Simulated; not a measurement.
The numbers below are computed, except where a source is named.
Ac2+, 87 electrons, occupied as [Rn] 7s1. Level of theory: scalar-relativistic Kohn-Sham, LDA (Slater exchange, Perdew-Wang correlation), spin-polarised, spherical densities, finite nucleus; open shells are filled with parallel spins first (spin-orbit coupling, left out, can overturn this in heavy ions); Fermi nuclear charge, rms radius 5.6697 fm (a radial shooting solver on a logarithmic mesh with Libxc functionals).

Unscreened Slater integrals over Kohn-Sham orbitals (eV). They are taken over the spin-up orbitals. Empty in this configuration: 6d.

F0(7s,7s): 6.6749
F0(7s,6p): 8.0039
G1(7s,6p): 0.91139
F0(7s,6s): 8.2296
G0(7s,6s): 0.40869
F0(7s,5d): 8.6271
G2(7s,5d): 0.37687
F0(7s,6d): 7.3042
G2(7s,6d): 2.7963
F0(6p,6p): 12.581
F2(6p,6p): 6.8845
F0(6p,6s): 13.709
G1(6p,6s): 8.5908
F0(6p,5d): 15.336
F2(6p,5d): 5.1444
G1(6p,5d): 1.6141
G3(6p,5d): 1.5135
F0(6p,6d): 9.7803
F2(6p,6d): 4.6122
G1(6p,6d): 4.8853
G3(6p,6d): 3.0805
F0(6s,6s): 15.369
F0(6s,5d): 18.073
G2(6s,5d): 3.2808
F0(6s,6d): 10.186
G2(6s,6d): 2.3403
F0(5d,5d): 25.470
F2(5d,5d): 13.498
F4(5d,5d): 9.1638
F0(5d,6d): 10.764
F2(5d,6d): 2.3245
F4(5d,6d): 0.98281
G0(5d,6d): 0.42571
G2(5d,6d): 0.55357
G4(5d,6d): 0.47101
F0(6d,6d): 8.4219
F2(6d,6d): 4.5281
F4(6d,6d): 3.0365

Time and hardware: the run behind this took 8.4 s of wall time on one thread (processor not recorded).
